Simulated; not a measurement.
Question: These are the eigenvalues of the occupied orbitals of an atom or ion with whole-number occupations (eV). Method: scalar-relativistic Kohn-Sham, SCAN, spin-polarised, spherical densities, finite nucleus; meta-GGA in the generalised Kohn-Sham scheme; Fermi nuclear charge, rms radius of each element as measured or else 0.836 A^(1/3) + 0.57 fm; computed with a radial shooting solver on a logarithmic mesh with Libxc functionals.

| orbital | eigenvalue |
|---|---|
| 1s up | -170064.2 |
| 1s down | -170064.1 |
| 2s up | -33929.04 |
| 2s down | -33928.86 |
| 2p up | -26298.05 |
| 2p down | -26297.86 |
| 3s up | -9015.524 |
| 3s down | -9015.094 |
| 3p up | -6959.284 |
| 3p down | -6958.760 |
| 3d up | -5581.734 |
| 3d down | -5581.176 |
| 4s up | -2537.408 |
| 4s down | -2536.895 |
| 4p up | -1869.213 |
| 4p down | -1868.802 |
| 4d up | -1341.973 |
| 4d down | -1341.450 |
| 4f up | -835.3402 |
| 4f down | -834.5957 |
| 5s up | -649.7877 |
| 5s down | -647.5163 |
| 5p up | -431.2082 |
| 5p down | -428.6533 |
| 5d up | -242.5320 |
| 5d down | -239.9692 |
| 6s up | -125.3586 |
| 6s down | -122.9753 |
| 6p up | -69.2633 |
| 5f up | -68.4955 |
| 6p down | -66.2264 |
| 5f down | -65.8757 |
| 6d up | -24.2993 |
| 7s up | -22.6445 |
| 7p up | -11.5985 |

Which element is it, and in what charge state? The configuration may be excited. Open shells, if any, are filled with parallel spins first.

Answer: Z = 107, bohrium, charge +1: Bh+ in [Rn] 5f12 6d4 7s1 7p3. The list shows which subshells hold electrons but not how many an open one holds; the 1s level, -6249.7 hartree, gives Z - s = 111.8 by -(Z - s)^2/2, which with screening and relativity narrows Z to a few neighbours, and the depths of the outer levels then fix element, charge and occupations together.

Run time: the run behind this needed 0.61 s of wall time on one thread (processor not recorded).
